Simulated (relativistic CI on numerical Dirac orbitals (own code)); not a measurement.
## Electric-dipole lines of Rg38+

These numbers are calculated, not measured: Dirac-Coulomb-Breit CI, orbitals from a KLI potential per configuration, a model potential for QED, unscaled Slater integrals (own radial code, finite nucleus).

Configurations in the expansion (outside the closed core [Kr] 4d10 4f14): 5s²5p⁶5d⁵, 5s²5p⁶5d⁴5f, 5s²5p⁵5d⁶, 5s²5p⁶5d³5f6s, 5s²5p⁶5d⁴6p, 5s²5p⁶5d³6s6p, 5s²5p⁶5d³6s², 5s²5p⁶5d²5f6s², 5s²5p⁶5d²6s²6p, 5p⁶5d⁷, 5p⁵5d⁸. Double excitations out of closed p, d and f shells are left out; levels of such configurations are missing from the list, as are those of other unlisted configurations, and high levels can miss mixing partners.

```tsv
λ vac (Å)	Lower	Upper	A (s⁻¹)	E lower (eV)	E upper (eV)
46.075	5s²5p⁶5d⁵ ²D5/2 [1]	5s²5p⁶5d⁴5f ²D°5/2 [139]	7.99e+12	0.000	269.093
46.162	5s²5p⁶5d⁵ ²D5/2 [1]	5s²5p⁶5d⁴5f ²F°7/2 [137]	1.82e+12	0.000	268.584
46.198	5s²5p⁶5d⁵ ²D5/2 [1]	5s²5p⁶5d⁴5f ²F°7/2 [136]	6.03e+12	0.000	268.373
46.259	5s²5p⁶5d⁵ ²D5/2 [1]	5s²5p⁶5d⁴5f ²P°3/2 [134]	6.75e+12	0.000	268.024
46.287	5s²5p⁶5d⁵ ²D5/2 [1]	5s²5p⁵5d⁶ ²D°5/2 [133]	6.06e+11	0.000	267.861
46.510	5s²5p⁶5d⁵ ²D5/2 [1]	5s²5p⁶5d⁴5f ⁴F°3/2 [130]	6.76e+11	0.000	266.574
49.842	5s²5p⁶5d⁵ ⁶S5/2 [2]	5s²5p⁶5d⁴5f ²F°7/2 [197]	7.14e+11	32.304	281.060
50.668	5s²5p⁶5d⁵ ⁴G7/2 [3]	5s²5p⁶5d⁴5f ²F°7/2 [197]	4.22e+11	36.360	281.060
50.907	5s²5p⁶5d⁵ ²H11/2 [5]	5s²5p⁶5d⁴5f ⁴F°9/2 [195]	6.08e+11	37.247	280.795
55.365	5s²5p⁶5d⁵ ⁴G7/2 [3]	5s²5p⁶5d⁴5f ²H°9/2 [126]	2.22e+11	36.360	260.300
56.213	5s²5p⁶5d⁵ ²G9/2 [6]	5s²5p⁶5d⁴5f ²H°11/2 [124]	4.21e+11	38.919	259.483
56.372	5s²5p⁶5d⁵ ⁴G7/2 [3]	5s²5p⁶5d⁴5f ⁴D°7/2 [118]	2.78e+11	36.360	256.299
56.568	5s²5p⁶5d⁵ ²F7/2 [8]	5s²5p⁶5d⁴5f ²G°7/2 [127]	4.91e+11	41.583	260.761
56.823	5s²5p⁶5d⁵ ²H11/2 [5]	5s²5p⁶5d⁴5f ²I°13/2 [117]	4.71e+11	37.247	255.442
56.897	5s²5p⁶5d⁵ ⁴G7/2 [3]	5s²5p⁶5d⁴5f ⁴G°9/2 [113]	2.08e+11	36.360	254.269
57.036	5s²5p⁶5d⁵ ²G9/2 [6]	5s²5p⁶5d⁴5f ⁴D°7/2 [118]	3.44e+11	38.919	256.299
57.290	5s²5p⁶5d⁵ ²H11/2 [5]	5s²5p⁶5d⁴5f ⁴H°11/2 [111]	3.25e+11	37.247	253.660
57.346	5s²5p⁶5d⁵ ²D5/2 [1]	5s²5p⁶5d⁴5f ⁴G°7/2 [48]	3.92e+11	0.000	216.204
57.786	5s²5p⁶5d⁵ ²G9/2 [6]	5s²5p⁵5d⁶ ²F°7/2 [110]	3.32e+11	38.919	253.476
58.718	5s²5p⁶5d⁵ ²D5/2 [1]	5s²5p⁵5d⁶ ²D°5/2 [47]	4.58e+11	0.000	211.154
```

Terms are leading LS components. Brackets give the number of a level in order of energy, since labels repeat. The list gives strong lines, with weight on those to low levels, without lines whose two gauges differ by over a factor of 2.5, among the lowest 200 of 1569 levels, so that lines to higher ones, which can be the strongest, are missing. Levels whose partners in the same complex of configurations lie outside the list can be far off, and so can their lines. Rates are taken at the computed energies, electric ones in the length gauge.

At this charge energies of transitions that change n are usually good to better than 1 %, and those within a shell (Δn = 0) to a few per cent. Terms inside the open d or f shell come out 10 to 20 % too wide with unscaled integrals.

LS names give the leading component of a level, which can be under half, so a name can repeat, a term be missing and a line seem to break the LS rules.

Timing: the run behind this took 2 s of wall time on one thread of Arm Neoverse N1. The host was shared, so the time is rough.
